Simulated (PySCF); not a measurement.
Unrelated species, one level of theory. Theory: TDDFT wB97X-D/def2-SVPD, vertical, gas phase, core orbitals frozen in the response in PySCF 2.14.0, density-fitted response routines. Geometries: GFN2-xTB; one conformer of each isolated species. Triplets are in the Tamm–Dancoff approximation.

Problem. Rank by computed lowest singlet excitation energy, highest first.
A. `O[SiH2][Si@H]([SiH3])O[SiH3]`
B. `C=CCC1=C[SiH2][C@H]1Cl`
C. `F/C=C/O[SiH2]CF`
D. `Cc1pcpcc1C#N`

Solution. C (6.14 eV), B (5.95 eV), A (5.46 eV), D (4.03 eV).

| SMILES | S1 (eV) | α (au) | gap (eV) | LUMO (eV) | HOMO (eV) | f (S1) | S1 mainly |
| --- | --- | --- | --- | --- | --- | --- | --- |
| F/C=C/O[SiH2]CF | 6.14 | 68.4 | 10.34 | 1.48 | -8.86 | 0.001 | H→L (86%) |
| C=CCC1=C[SiH2][C@H]1Cl | 5.95 | 108.7 | 10.42 | 1.06 | -9.36 | 0.012 | H→L (63%) |
| O[SiH2][Si@H]([SiH3])O[SiH3] | 5.46 | 116.3 | 9.93 | 0.48 | -9.45 | 0.057 | H→L (93%) |
| Cc1pcpcc1C#N | 4.03 | 123.7 | 8.27 | -1.04 | -9.31 | 0.028 | H→L (73%) |

H and L stand for HOMO and LUMO.

- `F/C=C/O[SiH2]CF`: Löwdin shares by element: HOMO carbon 55% or more, oxygen 22%, fluorine 14% or more; LUMO silicon 30%, hydrogen 22% or more, carbon 12% or more (atoms not listed hold the other 35%).
- `C=CCC1=C[SiH2][C@H]1Cl`: Löwdin shares by element: HOMO carbon 35% or more, chlorine 24% (atoms not listed hold the other 41%); LUMO carbon 62% or more (atoms not listed hold the other 38%).
- `O[SiH2][Si@H]([SiH3])O[SiH3]`: Löwdin shares by element: HOMO silicon 54% or more, oxygen 20% or more (atoms not listed hold the other 26%); LUMO silicon 60% or more, oxygen 7% or more (atoms not listed hold the other 34%).
- `Cc1pcpcc1C#N`: Löwdin shares by element: HOMO carbon 39% or more, phosphorus 36% (atoms not listed hold the other 25%); LUMO carbon 46% or more, phosphorus 18% or more (atoms not listed hold the other 35%).

Time and hardware: 4 timed runs behind this (TDDFT wB97X-D/def2-SVPD; inputs of 13 to 17 atoms) took 58 s to 1.9 min of wall time each, on one thread of Arm Neoverse N1 or Arm Neoverse V1 (where recorded). Some hosts were shared with other jobs, which can slow a run.
